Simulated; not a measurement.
Reactions of C2H8O3Si2 (`O[SiH2]C=C[SiH](O)O`).

Calculated with an electronic-structure code (gas phase, PBE0-D4/def2-TZVP geometries, no zero-point term in ΔE). CBS: MP2 limit from def2 TZ/QZ plus the TZ coupled-cluster correction, frozen cores. This one scheme is used for every species. Double bonds are as drawn, so ΔE can hold a change between cis and trans. Functionals use def2-TZVPP. def2 core potentials past Kr. For Sn outer-core shells are correlated without core-valence functions, which leaves a few kJ/mol of doubt a bond. Each species was taken in one conformer, which may not be the lowest.

```json
{"reaction": "`O[SiH2]/C=C\\[SiH](O)O` → `C=C[SiH](O)O[SiH2]O`", "PBE0-D4 (kJ/mol)": "-116", "ωB97M-V (kJ/mol)": "-126", "HF/CBS(def2) (kJ/mol)": "-156", "r2SCAN-D4 (kJ/mol)": "-123"}
{"reaction": "`O[SiH2]/C=C\\[SiH](O)O` + `O[SiH2]F` → `O[SiH](O)O[SiH2]F` + `C=C[SiH2]O`", "PBE0-D4 (kJ/mol)": "-117", "ωB97M-V (kJ/mol)": "-126", "HF/CBS(def2) (kJ/mol)": "-166", "r2SCAN-D4 (kJ/mol)": "-125"}
{"reaction": "`O[SiH2]/C=C\\[SiH](O)O` + `[NH2][SnH3]` → `[NH2][SnH2][SiH2]O` + `C=C[SiH](O)O`", "PBE0-D4 (kJ/mol)": "-31", "ωB97M-V (kJ/mol)": "-23", "HF/CBS(def2) (kJ/mol)": "-12", "r2SCAN-D4 (kJ/mol)": "-28"}
{"reaction": "`O[SiH2]/C=C\\[SiH](O)O` + `O[SiH2]O` → `O[SiH2]O[SiH](O)O` + `C=C[SiH2]O`", "PBE0-D4 (kJ/mol)": "-122", "ωB97M-V (kJ/mol)": "-131", "HF/CBS(def2) (kJ/mol)": "-163", "r2SCAN-D4 (kJ/mol)": "-129"}
{"reaction": "`O[SiH2]/C=C\\[SiH](O)O` + `O[SiH](S)Cl` → `O[SiH](O)S[SiH](O)Cl` + `C=C[SiH2]O`", "PBE0-D4 (kJ/mol)": "-70", "ωB97M-V (kJ/mol)": "-69", "HF/CBS(def2) (kJ/mol)": "-74", "r2SCAN-D4 (kJ/mol)": "-71"}
{"reaction": "`O[SiH2]/C=C\\[SiH](O)O` + H₂ → `O[SiH2]/C=C\\[SiH2]O` + H₂O", "PBE0-D4 (kJ/mol)": "86", "ωB97M-V (kJ/mol)": "94", "HF/CBS(def2) (kJ/mol)": "87", "r2SCAN-D4 (kJ/mol)": "98"}
```

(1) Give the CCSD(T)/CBS values in the same order. (Estimate.)

Largest T1 diagnostic: 0.013, for `[NH2][SnH2][SiH2]O`.

Results:

(1) The program gave: -128, -129, -29, -133, -71, 91 kJ/mol.

Wall-clock times of runs on species here (2 to 15 atoms): PBE0-D4/def2-TZVPP single point (15 runs), 0.05 to 51 s each on 2 to 4 threads, plus one NVIDIA H100 GPU for 5 of the runs; PBE0-D4/def2-TZVP vibrational analysis (9 runs), 0.15 s to 4 min each on 2 to 4 threads. They ran on various AMD EPYC and Arm Neoverse processors (where recorded). Some hosts and some GPUs were shared, and the program was a development build.
